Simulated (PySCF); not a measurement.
# Si2AsH8N

The system: Si2AsH8N, a small molecule; neutral, singlet. The structure, one conformer, was relaxed in the gas phase by PBE0-D3(BJ)/def2-SVP. No frequency run checks that it is a minimum.

SMILES: [SiH3]N([SiH3])[AsH2]

```xyz
12

Si    0.771   -1.174    0.567
N    -0.147    0.138   -0.136
Si    0.565    1.593   -0.803
As   -2.014    0.074   -0.010
H     0.358   -2.477   -0.043
H     2.224   -0.935    0.316
H     0.537   -1.271    2.043
H    -0.345    2.135   -1.857
H     0.777    2.667    0.219
H     1.891    1.250   -1.397
H    -2.099   -0.358    1.459
H    -2.176   -1.378   -0.475
```
(Å; atoms numbered from 1)

Shieldings: GIAO PBE0/pcSseg-2. Shifts are against computed references at the same level: H TMS (σ 31.24 ppm), Si TMS (σ 341.3 ppm). Core levels by delta-SCF with SCAN, pcX-2 on the ionised atom and pcseg-1 elsewhere, spin-free X2C (2p3/2 is the spin-free 2p value less a third of a first-order spin-orbit splitting); from the vacuum level, for chosen atoms.

Give the NMR and core-level values of the distinct atoms.


```json
{"atoms": "Si1", "bonded to": "1 N + 3 H", "σ (ppm)": "373.9", "δ (ppm)": "-32.6", "core level (eV)": "2p3/2 107.02"}
{"atoms": "N2", "bonded to": "1 As + 2 Si", "σ (ppm)": "276.4", "δ (ppm)": "-", "core level (eV)": "1s 403.92"}
{"atoms": "Si3", "bonded to": "1 N + 3 H", "σ (ppm)": "377.2", "δ (ppm)": "-35.9", "core level (eV)": "2p3/2 107.02"}
{"atoms": "As4", "bonded to": "1 N + 2 H", "σ (ppm)": "1404.4", "δ (ppm)": "-", "core level (eV)": "-"}
{"atoms": "H5 H6 H7", "bonded to": "1 Si", "σ (ppm)": "26.35", "δ (ppm)": "4.89", "core level (eV)": "-"}
{"atoms": "H8 H9 H10", "bonded to": "1 Si", "σ (ppm)": "26.38", "δ (ppm)": "4.86", "core level (eV)": "-"}
{"atoms": "H11", "bonded to": "1 As", "σ (ppm)": "26.06", "δ (ppm)": "5.18", "core level (eV)": "-"}
{"atoms": "H12", "bonded to": "1 As", "σ (ppm)": "26.03", "δ (ppm)": "5.21", "core level (eV)": "-"}
```

Values are those of this one static structure, with the three H of a rotating XH3 group averaged; atoms that internal rotation interchanges would show their mean in an NMR spectrum.

By CAM-B3LYP/def2-SVPD (TDDFT singlets, Tamm-Dancoff triplets, ionisation by delta-SCF), where does absorption start, and what does vertical ionisation take?

The first singlet with intensity lies at 6.03 eV (f 0.050); what lies below it is dark. The lowest singlet lies at 5.70 eV (f 0.000), the strongest of the first 6 at 6.88 eV (f 0.095), the lowest triplet at 5.10 eV; vertical ionisation takes 9.33 eV.

Shieldings and excitations lack spin-orbit coupling, which matters at and next to atoms heavier than Zn.

Run times: 3 timed runs behind this (inputs of 12 atoms) took 14 to 51 s of wall time each, on one thread of Intel Xeon 6975P-C. For example: PBE0/pcSseg-2 NMR shielding, 44 s; TDDFT CAM-B3LYP/def2-SVPD, 51 s. This isn't a like-for-like benchmark. The hosts were shared, so the times are rough.
